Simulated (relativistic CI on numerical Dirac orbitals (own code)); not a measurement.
## Radial parameters of Md72+

Method of calculation: Dirac-Coulomb-Breit CI, orbitals from a KLI potential per configuration, QED by a radiative potential, unscaled Slater integrals (own radial code, finite nucleus).

Slater integrals F^k, G^k are unscaled and averaged over j, outside the closed core [Ar]; ζ comes from projecting the Hamiltonian with its Breit term on Σ l·s of the shell.

- 3d10 4p: ζ(4p) = 2.901e+06 cm⁻¹; <r>(4p) = 0.2578, <r^2>(4p) = 0.07578 (bohr units).
- 3d10 4d: ζ(4d) = 340120 cm⁻¹; <r>(4d) = 0.2557, <r^2>(4d) = 0.07505 (bohr units).
- 3d10 4f: ζ(4f) = 75548 cm⁻¹; <r>(4f) = 0.231, <r^2>(4f) = 0.05978 (bohr units).

Averages of the first 10 configurations, taken without configuration mixing, which lowers the lowest level and can move excited configurations by several eV; other configurations of the list can lie among them:

```tsv
Configuration	Parity	States	Average energy above the lowest level (eV)
3d10 4s	even	2	0.1
3d10 4p	odd	6	534.4
3d10 4d	even	10	1022.0
3d10 4f	odd	14	1335.3
3d10 5s	even	2	2399.0
3d10 5p	odd	6	2656.4
3d10 5d	even	10	2892.0
3d10 5f	odd	14	3036.7
3d10 5g	even	18	3111.9
3d9 4p2	even	150	4446.6
```

Time and hardware: the calculation behind this took 1.5 s on one thread (processor not recorded).
